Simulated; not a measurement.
All-electron atom: the titanium ion Ti2+ in [Ar] 3d2. Calculated with a radial shooting solver on a logarithmic mesh with Libxc functionals: non-relativistic Kohn-Sham, AM05, spin-unpolarised, spherical densities, point nucleus.

Normalised radial functions P(r) = r R(r), r in bohr:

r	1s	3d
0.002935	0.5547	0.0000
0.00424	0.7788	0.0000
0.006127	1.0796	0.0000
0.008852	1.4692	0.0000
0.01279	1.9472	0.0001
0.01848	2.4839	0.0004
0.02691	3.0091	0.0010
0.03889	3.3510	0.0029
0.05618	3.3303	0.0078
0.08118	2.8129	0.0201
0.1173	1.8844	0.0485
0.1695	0.9081	0.1083
0.2448	0.2739	0.2185
0.3566	0.0404	0.3937
0.5152	0.0024	0.6015
0.7444	0.0000	0.7713
1.076	0.0000	0.8071
1.554	0.0000	0.6785
2.245	0.0000	0.4443
3.244	0.0000	0.2090
4.725	0.0000	0.0580

1s: eigenvalue -4841.1 eV, 0 radial nodes, <r> = 0.0703 bohr, 90 % of the charge inside 0.125 bohr. 3d: eigenvalue -19.741 eV, 0 radial nodes, <r> = 1.42 bohr, 90 % of the charge inside 2.41 bohr.

Cost: the run behind this took 0.1 s on one thread (processor not recorded).
